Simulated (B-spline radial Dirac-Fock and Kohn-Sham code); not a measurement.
# 3d3/2 emission of Ra⁷⁺

System: the Ra⁷⁺ ion, configuration [Xe] 4f14 5d10 6s2 6p1.

The run's input, task.json:

```json
{"items": [{
  "Z": 88,
  "q": 7,
  "cfg": [[1, 0, 2], [2, 0, 2], [2, 1, 6], [3, 0, 2], [3, 1, 6], [3, 2, 10], [4, 0, 2], [4, 1, 6], [4, 2, 10], [4, 3, 14], [5, 0, 2], [5, 1, 6], [5, 2, 10], [6, 0, 2], [6, 1, 1]],
  "A": 226,
  "rrms": 5.7211,
  "do": ["binding", "quiet", "decay"],
  "holes": ["K", "L1", "L2", "L3", "M1", "M2", "M3", "M4", "M5", "N1", "N2", "N3", "N4", "N5", "N6", "N7"]
}]}
```

Launch: `python xray_run.py task.json out`

Calculated with an atomic code on a B-spline grid, using independent-particle radiative and Coulomb Auger rates from relativistic LDA hole-state orbitals, with Dirac-Fock energies.

| line | multipole | energy (eV) | width (meV) | share (%) |
| --- | --- | --- | --- | --- |
| Mζ2 (M4-N2) | E1 | 2186.9 | 5.24 | 3.96 |
| M4-N3 | E1 | 2366.2 | 0.496 | 0.374 |
| Mβ (M4-N6) | E1 | 2964.1 | 125 | 94.7 |
| M4-O2 | E1 | 3054.0 | 1.15 | 0.869 |
| M4-O3 | E1 | 3093.2 | 0.110 | 0.0826 |
| M4-P2 | E1 | 3246.7 | 0.0422 | 0.0319 |

The listed lines hold 100.0 % of the radiative rate. The radiative width is 0.133 eV in the length form and 0.134 eV in the velocity form; the two differ because the transition energies are not eigenvalue differences of the potential that gave the orbitals.
